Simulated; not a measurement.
`C=C(Cl)[SeH]` + `[NH2][GaH2]` → `[NH2][GaH][SeH]` + `C=CCl` at 400 K and 1 bar (formal exchange of groups at the Se–C bond).

Computed with an electronic-structure code on PBE0-D4/def2-TZVP structures; ΔE is electronic, products minus reactants. CCSD(T)/CBS adds triple-zeta CCSD(T) − MP2 to the extrapolated MP2 energy (def2 sets, frozen cores). This one scheme is used for every species. For Ga, Se outer-core shells are correlated without core-valence functions, which leaves a few kJ/mol of doubt a bond. Scalar relativity is left out up to krypton. Each species was taken in one conformer, which may not be the lowest.

```json
{"species": "`C=C(Cl)[SeH]`", "CCSD(T)/CBS energy (Eh)": "-2938.35629", "H − E (kJ/mol)": "132.3", "S (J/(mol·K))": "341.9"}
{"species": "`[NH2][GaH2]`", "CCSD(T)/CBS energy (Eh)": "-1981.05479", "H − E (kJ/mol)": "122.4", "S (J/(mol·K))": "284.4"}
{"species": "`[NH2][GaH][SeH]`", "CCSD(T)/CBS energy (Eh)": "-4381.81164", "H − E (kJ/mol)": "134.5", "S (J/(mol·K))": "361.8"}
{"species": "`C=CCl`", "CCSD(T)/CBS energy (Eh)": "-537.65823", "H − E (kJ/mol)": "130.0", "S (J/(mol·K))": "280.5"}
```

H − E and S are ideal-gas, rigid-rotor, harmonic terms from PBE0-D4/def2-TZVP, for one conformer and one mirror image of each species. 1 Eh = 2625.50 kJ/mol, R = 8.31446 J/(mol·K).

By hand: ΔE, ΔH, ΔS and ΔG.

ΔE = (-4381.81164) + (-537.65823) − (-2938.35629) − (-1981.05479) = -0.05879 Eh = -154.4 kJ/mol. Δ(H − E) = 134.5 + 130.0 − 132.3 − 122.4 = 9.8, so ΔH = -144.6 kJ/mol. ΔS = 361.8 + 280.5 − 341.9 − 284.4 = 16.0 J/(mol·K). ΔG = -144.6 − 400 × (16.0)/1000 = -151.0 kJ/mol.

By hand: the equilibrium constant, and the temperature at which ΔG would vanish if ΔH and ΔS stayed fixed.

log₁₀ K = −ΔG/(RT ln 10) = 19.7. ΔH and −TΔS have one sign here, so there is no such temperature.

ΔH outweighs TΔS. A doubt of 5 kJ/mol in ΔE shifts log₁₀ K by 0.7 here. Other conformers and mirror images would add mixing entropy, several J/(mol·K) or more a flexible species. These are equilibria of isolated gas molecules and say nothing of rates. Largest T1 diagnostic: 0.014 (customary marks: 0.02 for closed shells, 0.045 for open ones).

Wall-clock times of runs on species here (6 to 7 atoms): PBE0-D4/def2-TZVP relaxation (4 runs), 2.3 to 38 s each; PBE0-D4/def2-TZVP vibrational analysis (4 runs), 11 s to 2.5 min each. They ran on 2 to 4 threads of various AMD EPYC, Arm Neoverse and Intel Xeon processors. The hosts were shared, and the program was a development build.
